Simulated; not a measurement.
Reactions of BH₈NSi₂, SMILES `NB[SiH2][SiH3]`.

Calculated with an electronic-structure code (gas phase, PBE0-D4/def2-TZVP geometries, no zero-point term in ΔE). CCSD(T)/CBS is the MP2 limit (def2-TZVPP, def2-QZVPP) plus CCSD(T) − MP2 in def2-TZVPP, frozen cores. This one scheme is used for every species. Functionals use def2-TZVPP. B3LYP here is the variant with VWN-RPA as its local correlation; programs differ in this. def2 core potentials past Kr. For Te outer-core shells are correlated without core-valence functions, which leaves a few kJ/mol of doubt a bond. Each species was taken in one conformer, which may not be the lowest.

```tsv
reaction	PBE0-D4 (kJ/mol)	B3LYP-D4 (kJ/mol)	CCSD(T)/CBS(def2) (kJ/mol)
`NB[SiH2][SiH3]` + CH₃OH → `CO[SiH2][SiH3]` + `BN`	-78	-95	-92
`NB[SiH2][SiH3]` + `NCF` → `FCN[SiH2][SiH3]` + `BN`	-35	-48	-46
`NB[SiH2][SiH3]` + `PS` → `NBPS` + `[SiH3][SiH3]`	-13	-15	-16
`NB[SiH2][SiH3]` + H₂Te → `[SiH3][SiH2][TeH]` + `BN`	-70	-72	-77
`NB[SiH2][SiH3]` + `O[SiH3]` → `[SiH3]O[SiH2][SiH3]` + `BN`	-94	-112	-108
`NB[SiH2][SiH3]` + `O=CO` → `O=CO[SiH2][SiH3]` + `BN`	-71	-88	-88
`NB[SiH2][SiH3]` + `O[SiH2]F` → `NBO[SiH2]F` + `[SiH3][SiH3]`	-121	-133	-128
`NB[SiH2][SiH3]` + CH₃OH → `OC[SiH2][SiH3]` + `BN`	15	9	10
`NB[SiH2][SiH3]` + H₂ → `BN` + `[SiH3][SiH3]`	-25	-32	-30
```

Largest T1 diagnostic: 0.016, for `O=CO`.

Wall times of runs on species here (2 to 13 atoms): PBE0-D4/def2-TZVPP single point (19 runs), 0.05 to 4.8 s each on 2 to 4 threads; CCSD(T)/def2-QZVPP single point (6 runs), 0.15 s to 8 min each on 2 threads. They ran on various AMD EPYC, Arm Neoverse and Intel Xeon processors (where recorded). Some hosts were shared with other jobs. The program was a development build.
